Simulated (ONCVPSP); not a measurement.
**Es: one change to an ONCV potential, before and after**

Es (Z = 99), optimised norm-conserving Vanderbilt (ONCV), made with ONCVPSP 4.0.1 (PBE, scalar-relativistic). Core [Xe] 4f14 5d10, reference 5f10 6s2 6p6 6d1 7s2. Waves: 6s+7s: rc 2.05 bohr, ncon 5, nbas 9, qcut 5.4 1/bohr, 2 projectors; 6p: rc 2.60 bohr, ncon 4, nbas 7, qcut 6 1/bohr, 1 projector; 6d: rc 3.25 bohr, ncon 3, nbas 8, qcut 5.4 1/bohr, 1 projector; 5f: rc 1.00 bohr, ncon 5, nbas 9, qcut 12.3 1/bohr, 2 projectors, debl 1.5 Ha. Local part: polynomial inside 0.90 bohr (lpopt 5, dvloc0 0 Ha). Core correction: polynomial model core, fcfact 0.25.

Change: s: rc 2.88.

Cutoffs: the cutoffs (Ha) at which the residual kinetic energy of the hardest occupied pseudo-wave falls to 1 and 0.1 mHa per electron; they do not see the model core or the augmentation charge, which bear on the density cutoff. Errors are all-electron minus pseudo energies relative to the spin-unpolarised reference configuration.

Q: Predict the effect on cutoff, ghosts and configuration errors.

A: The potential gets neither clearly harder nor softer (120 Ha and 305 Ha → 120 Ha and 305 Ha); both files keep a bound ghost (d, p, s); of the 4 tests that both files solve, the error grows in 1 and shrinks in 3 by more than 15 % and 0.3 meV (median size 48.7 → 34.6 meV).

```csv
quantity,base,changed
"cutoff, loose",120 Ha,120 Ha
"cutoff, tight",305 Ha,305 Ha
loose cutoff by channel,"s 13 Ha, p 6.5 Ha, d 6.5 Ha, f 120 Ha","s 7.2 Ha, p 6.5 Ha, d 6.5 Ha, f 120 Ha"
bound ghosts,"s, p, d","s, p, d"
GHOST(+) flags under 300 eV,s at 157.5 eV,none
"error for 5f11 6s2 6p6 6d0 7s2, meV [ΔE -5.68 eV]",-47,-36
"error for 5f11 6s2 6p6 6d0 7s1, meV [ΔE 0.98 eV]",-50,-33
"error for 5f11 6s2 6p6 6d0 7s0, meV [ΔE 13.46 eV]",-56,-29
"error for 5f12 6s2 6p6 6d0 7s0, meV [ΔE 0.97 eV]",-13,+36
p: phases at 2.64 bohr within 0.05 rad from the reference energy up to (Ha; the scan ends near 5),0.0,0.0
d: phases at 3.29 bohr within 0.05 rad from the reference energy up to (Ha; the scan ends near 5),0.9,0.9
f: phases at 1.01 bohr within 0.05 rad from the reference energy up to (Ha; the scan ends near 5),to the end of the scan,to the end of the scan
"rms error of d²Exc/dni dnj with the model core, mHa",1.06,1.56
```

 A true bound ghost makes a file unfit for plane-wave use even where its test errors are small: the radial tests pick states by their node count and pass the ghost by.

Cost: of two timed runs behind this, the shorter needed 7.9 s of wall time and the longer 8.9 s, on one thread (processor not recorded).
